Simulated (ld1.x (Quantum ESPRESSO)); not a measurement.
## plutonium (Pu): RRKJ pseudisation with PBEsol, fully relativistic reference atom.

* Element: Pu (Z = 94)
* Generator: ld1.x (Quantum ESPRESSO) 7.5
* Type: norm-conserving RRKJ (Kleinman–Bylander form)
* Functional: PBEsol
* Relativity: fully relativistic
* Frozen core: [Xe] 4f14 5d10
* Valence charge: 16
* Reference configuration: 5f6 6s2 6p6 6d0 7s2 7p0
* Partial waves: 6p (bound): rc 2.90 bohr; 6d (bound, empty): rc 0.85 bohr; 5f (bound): rc 1.15 bohr; 6s (bound): rc 1.45 bohr
* Local potential: the s channel
* Core correction: Bessel-smoothed model core inside 0.70 bohr

Open shells are filled in proportion to 2j + 1 (rel_dist='average').

Occupied shells without a wave of their own: 7s. They enter only through the test configuration that unscreens the potential, and ld1.x also counts them in the model core charge.

Poles of the logarithmic derivatives, all-electron (AE) and pseudo (PS). s: poles at -3.6, 2.0 (AE) and -3.6, 1.9 (PS) Ry. p1/2: poles at -2.1, 3.0 (AE) and -2.1, 2.8 (PS) Ry. p3/2: poles at -1.3, 3.9 (AE) and -1.3, 3.3 (PS) Ry. d3/2: poles at 0.7 (AE) and 0.7 (PS) Ry. d5/2: poles at 0.9 (AE) and 0.9 (PS) Ry. f5/2: poles at -0.1, 3.6 (AE) and -0.1, 3.7 (PS) Ry. f7/2: poles at -0.0, 3.6 (AE) and -0.0, 3.7 (PS) Ry. Test radius 3.16 bohr.

* Configuration tests: 3 of 7 tests not solved or not reliable; not counted: 5f6 6s2 6p6 6d0.5 7s1.5 7p0 (pseudo-atom not self-consistent, printed error -1924 eV); 5f6 6s2 6p6 6d1 7s0 7p0 (solver errors, printed error -4.2 eV); 5f5 6s2 6p6 6d1 7s1 7p0 (pseudo-atom not self-consistent, printed error -1926 eV)

An occupied level of the Bessel-basis test differs from the generator's by 0.93 Ry, so cutoffs and ghosts were not judged. ld1.x takes every shell without a wave as core, so the model core holds the 7s electrons as well and exchange and correlation see them twice. This cancels in the reference configuration, but the file is broken for other ones, and its errors say nothing about a proper core correction. The 6d radius (0.85 bohr) lies inside the outermost node of the all-electron wave (1.03 bohr), which a nodeless pseudo-wave cannot match soundly.

The run behind this needed 11 s (wall time) on one thread (processor not recorded).
